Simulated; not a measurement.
## Energy profile

The step: CH₆OSi ([CH3][O][SiH3]) + SiH₄ → CH₈OSi₂ ([CH3][O][SiH2][SiH3]) + H₂; bonds formed: Si1–Si8, H2–H7; bonds broken: Si1–H2, H7–Si8 (atoms numbered as in the saddle structure below).

Si1  (-0.161, -0.465, 0.161)
H2  (0.274, 1.189, -0.176)
O3  (-1.411, 0.161, 1.034)
C4  (-2.287, 1.166, 0.581)
H5  (-0.583, -0.806, -1.216)
H6  (0.189, -1.516, 1.153)
H7  (1.047, 0.555, -0.285)
Si8  (2.283, -0.965, -0.579)
H9  (-2.720, 0.916, -0.394)
H10  (-3.094, 1.265, 1.308)
H11  (-1.778, 2.132, 0.494)
H12  (2.058, -2.402, -0.910)
H13  (3.224, -0.909, 0.577)
H14  (2.958, -0.320, -1.747)
(Å)

Electronic energies by CCSD(T) at an estimated basis limit (MP2 extrapolated from triple and quadruple zeta, plus CCSD(T) − MP2 in triple zeta), on PBE0-D4/def2-TZVP structures; CH10OSi2, singlet; no counterpoise correction. Computed with an electronic-structure code (basis: def2-TZVPP and def2-QZVPP); correlated methods freeze the cores. Extrapolation: Hartree–Fock as exp(−7.88 √X), correlation as X^−2.97.

(1) Give the profile in kcal/mol, counted from the separated reactants. (An estimate is asked for; the value comes from the calculation.)

T1 diagnostic: at most 0.014.

## Answers

(1) Computed:
```
                                                                                                                                     point  kcal/mol
     separated: CH6OSi (linked as [CH3][O][SiH3]; Si1, H2, O3, C4, H5, H6, H9, H10, H11; singlet) + SiH4 (H7, Si8, H12, H13, H14; singlet)      0.00
                                                                                                                           start structure     -1.30
                                                                                                                                    saddle     64.42
                                                                                                                             end structure      4.79
separated: CH8OSi2 (linked as [CH3][O][SiH2][SiH3]; Si1, O3, C4, H5, H6, Si8, H9, H10, H11, H12, H13, H14; singlet) + H2 (H2, H7; singlet)      5.64
```

For scale, one of the runs: CCSD(T)/def2-TZVPP, 286 basis functions, launched by `dft run in.yaml --threads 8 --pin off --events-out ev --progress --plain --max-ram 19148MiB`. Hardware: 8 CPU threads of an Intel Xeon 6975P-C, shared host. Wall time 37 s; peak host memory 8.8 GiB.
